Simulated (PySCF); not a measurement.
Choosing a molecule for a target property.

All species are isolated and taken at one optimised geometry, non-relativistic unless stated; the electronic structure was computed with PySCF and density fitting.

The conformers computed, where there is a choice (atom-mapped SMILES and torsion angles):
- `[CH3:1][P:2]([CH2:3][OH:4])[c:5]1[cH:6][cH:7][cH:8][o:9]1`: C1–P2–C3–O4 42°, C1–P2–C5–C6 125°, H–O4–C3–P2 55°
- `[CH:1]1=[CH:2][GeH:3]([c:4]2[cH:5][cH:6][cH:7][cH:8][cH:9]2)[CH:10]=[CH:11]1`: C2–Ge3–C4–C5 53°
- `[CH3:1][C:2]#[N+:3][AlH2-:4][O:5][CH:6]([CH3:7])[CH3:8]`: N3–Al4–O5–C6 -76°, Al4–O5–C6–C7 -48°

Problem. Wanted: lowest triplet excitation (Tamm–Dancoff) above 5 eV (TDA CAM-B3LYP/def2-SVPD) and HOMO–LUMO gap above 7.8 eV (CAM-B3LYP/def2-SVPD), at PBE0-D3(BJ)/def2-SVP geometries. Which candidate meets both?
A. `C1=[CH][GeH]([c]2ccccc2)[CH]=C1`
B. `CP(CO)c1ccco1`
C. `[Cl][Cu]<-[c-]1[nH]cc[nH+]1`
D. `CC#[N+][AlH2-][O]C(C)C`

Solution. D. Computed values:
```
                        species  lowest triplet excitation (Tamm–Dancoff)  HOMO–LUMO gap
C1=[CH][GeH]([c]2ccccc2)[CH]=C1                                   2.72 eV        7.60 eV
                  CP(CO)c1ccco1                                   3.82 eV        8.72 eV
    [Cl][Cu]<-[c-]1[nH]cc[nH+]1                                   4.34 eV        8.08 eV
         CC#[N+][AlH2-][O]C(C)C                                   5.52 eV        8.31 eV
```

Run times: 4 timed runs behind this (TDDFT CAM-B3LYP/def2-SVPD; inputs of 11 to 21 atoms) took 67 s to 12 min of wall time each, on 1 to 2 threads of various AMD EPYC and Arm Neoverse processors. The hosts were shared with other jobs.
